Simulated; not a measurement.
Ionisation of neutral uranium, [Rn] 5f3 6d1 7s2, to [Rn] 5f3 7s2 as the strength of local exchange is varied. Method: scalar-relativistic Kohn-Sham, Slater X-alpha exchange (alpha = 2/3 is LDA exchange), no correlation, spin-polarised, spherical densities, finite nucleus; open shells are filled with parallel spins first (spin-orbit coupling, left out, can overturn this in heavy ions); Fermi nuclear charge, rms radius 5.8571 fm; computed with a radial shooting solver on a logarithmic mesh with Libxc functionals.

alpha = 0.665: E(U) (hartree) -27936.6890; exchange (hartree) -446.9312; IE (eV) 4.949; -e of the level emptied (eV) 2.011 (6d); <r> of it (bohr) 3.262
alpha = 0.667: E(U) (hartree) -27938.0438; exchange (hartree) -448.2976; IE (eV) 4.965; -e of the level emptied (eV) 2.024 (6d); <r> of it (bohr) 3.258
alpha = 0.723: E(U) (hartree) -27976.0075; exchange (hartree) -486.6113; IE (eV) 5.420; -e of the level emptied (eV) 2.409 (6d); <r> of it (bohr) 3.166
alpha = 0.874: E(U) (hartree) -28078.6367; exchange (hartree) -590.4364; IE (eV) 6.739; -e of the level emptied (eV) 3.558 (6d); <r> of it (bohr) 2.956
alpha = 0.916: E(U) (hartree) -28107.2506; exchange (hartree) -619.4483; IE (eV) 7.129; -e of the level emptied (eV) 3.904 (6d); <r> of it (bohr) 2.906
alpha = 0.953: E(U) (hartree) -28132.4826; exchange (hartree) -645.0545; IE (eV) 7.480; -e of the level emptied (eV) 4.219 (6d); <r> of it (bohr) 2.864
alpha = 1.024: E(U) (hartree) -28180.9648; exchange (hartree) -694.3167; IE (eV) 8.174; -e of the level emptied (eV) 4.846 (6d); <r> of it (bohr) 2.789

NIST Atomic Spectra Database: 6.194 eV (measured). The Delta-SCF value meets it near alpha = 0.81. Open shells are spherical and high-spin; term and fine-structure splittings are not resolved. Spin-orbit splitting is averaged out at the scalar-relativistic level.

Cost: 14 timed runs behind this took 0.4 to 0.44 s of wall time each (median 0.42 s), on one thread (processor not recorded).
